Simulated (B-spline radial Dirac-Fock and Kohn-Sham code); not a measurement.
**Elastic scattering of 2.24 keV electrons by the free protactinium atom**

Level of theory: relativistic (Dirac) partial waves in the static field of the Dirac-Fock atom with Furness-McCarthy exchange, without polarisation or absorption potentials; an atomic code on a B-spline grid.

```csv
θ (°),dσ/dΩ (a₀²/sr),Sherman function
5,85.3,0.000
10,13.2,0.001
15,4.08,0.006
20,1.82,0.009
25,0.984,0.003
30,0.595,-0.016
35,0.384,-0.041
40,0.267,-0.054
45,0.201,-0.038
50,0.161,0.008
55,0.134,0.069
60,0.111,0.125
65,0.0901,0.159
70,0.0697,0.158
75,0.0512,0.100
80,0.0373,-0.044
85,0.0307,-0.243
90,0.0329,-0.336
95,0.0431,-0.269
100,0.0584,-0.158
105,0.0736,-0.063
110,0.0829,0.013
115,0.0815,0.078
120,0.0680,0.145
125,0.0451,0.238
130,0.0200,0.422
135,0.00345,0.947
140,0.00710,-0.554
145,0.0404,-0.294
150,0.108,-0.177
155,0.206,-0.117
160,0.325,-0.080
165,0.447,-0.054
170,0.554,-0.033
175,0.627,-0.016
```

The total elastic cross section is 10.6 a₀², the first transport cross section 1.29 a₀² and the second, weighted with (3/2) sin²θ, 1.28 a₀². The mean deflection is ⟨1 − cos θ⟩ = 0.121, and 5.2 % of the collisions scatter beyond 90°.

On this grid of angles the cross section has minima near 85°, 135°.

Values without a named source are computed, but for edge energies of neutral atoms, which are taken from tables.
